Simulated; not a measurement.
Program: an electronic-structure code. Geometries: PBE0-D4/def2-TZVP. ΔE: electronic, gas phase. CCSD(T)/CBS adds triple-zeta CCSD(T) − MP2 to the extrapolated MP2 energy (def2 sets, frozen cores). This one scheme is used for every species. Functionals use def2-TZVPP. One conformer a species, not always the lowest.

Reaction (ligand exchange at a B–N bond): `BN[SiH2]C` + `BNCC` → `BN(B)CC` + `C[SiH2]N`

```tsv
level	ΔE (kcal/mol)
r2SCAN-D4	11.4
r2SCAN	11.5
```

What does CCSD(T)/CBS give? (Estimate.)

The program gave: +10.1 kcal/mol. The listed levels differ from it by 1.3, 1.4 kcal/mol.

Largest T1 diagnostic among the species: 0.012.

From PBE to PBE0 (25 % exact exchange), in def2-TZVPP and without D4, ΔE moves by −1.0 kcal/mol. Leaving LDA and LC-ωPBE aside and taking each functional with its dispersion term where it has one, the values, not all of them listed here, spread over 1.9 kcal/mol, from BHLYP-D4 to PBE-D4.

CCSD(T)/CBS has its own doubt, a few kJ/mol and more with outer-core shells, so smaller differences from it don't rank the levels.

Wall times of runs on species here (10 to 14 atoms): PBE0-D4/def2-TZVPP single point (4 runs), 2.5 to 5 s each; PBE0-D4/def2-TZVP vibrational analysis (4 runs), 96 s to 3.8 min each. They ran on 2 to 4 threads of AMD EPYC 7B13 (where recorded). Some hosts were shared with other jobs. The program was a development build.
